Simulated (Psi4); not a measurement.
Cl$_{4}$Hf, triplet, geometry from GFN2-xTB (such geometries of metal compounds can be far from the true shape) (the triplet is an excited state, here in a nearly square-planar shape; the ground state of HfCl$_{4}$, with d$^0$ Hf(IV), is a tetrahedral closed-shell singlet) (core potentials on Hf).

Psi4 was given this input:
```
memory 2 GB

molecule mol {
0 3
Hf    0.000000   -0.000000   -0.000000
Cl    2.048660    0.843871   -0.624909
Cl    0.974345   -0.753718    1.944788
Cl   -0.974345    0.753718   -1.944788
Cl   -2.048660   -0.843871    0.624909
}

set {
  basis def2-tzvp
  reference uks
}

energy('b3lyp')
print_variables()
```

Predict the nuclear repulsion energy from B3LYP/def2-TZVP run with Psi4.

441.9539 Eh

Estimate the <S^2> that B3LYP/def2-TZVP returns for this input.

2.005

Predict the dipole moment from B3LYP/def2-TZVP.

0.00 D

What number of basis functions does B3LYP/def2-TZVP give?

188

Estimate the total energy that B3LYP/def2-TZVP returns for this input.

-1889.091782 Ha

These values belong to the state on which the SCF converged, which isn't shown to be the lowest.

Roughly what does it cost on one core?

roughly 22 core-seconds.
